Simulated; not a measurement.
The structure below was handed to an optimiser as a first guess. TiOF2, start shape: trigonal planar.

```xyz
4

Ti     0.0335     0.0000     0.0000
O      2.0405     0.0000     0.0000
F     -1.0370     1.8543     0.0000
F     -1.0370    -1.8543     0.0000
```
Charge 0, spin multiplicity 1.

Q: Describe the outcome of relaxing it with PBE/def2-TZVP, restricted as run.

A: After 7 energy evaluations the energy has fallen by 380.3 kJ/mol and the intended bonds are there, in a shape that is trigonal planar. The end point (C2v): first-order saddle, 64i cm⁻¹. The lowest imaginary mode moves mainly Ti1, O2, F3, F4. The symmetry of the start probably held the run here.
Followed downhill from there, the structure relaxes by a further 0.62 kJ/mol and now the bonds are those of the previous point, in a shape that is pyramidal, angles summing to 353° (now against before: another conformation or arrangement). The end point (Cs): minimum.

Final geometry:
```xyz
4

Ti     0.0004     0.0000     0.1135
O      1.5942     0.0000    -0.1643
F     -0.7973     1.5952    -0.1420
F     -0.7973    -1.5952    -0.1420
```

Bonds are judged by distance (1.2 times the sum of covalent radii, 1.32 for bridging hydrogen, 1.5 where pieces are held stiffly; atoms across a flat four-ring of two O, N, S or halogen bridges, and doubly bridged s-block atoms, are not joined).

The first relaxation and Hessian took roughly 40 core-seconds.
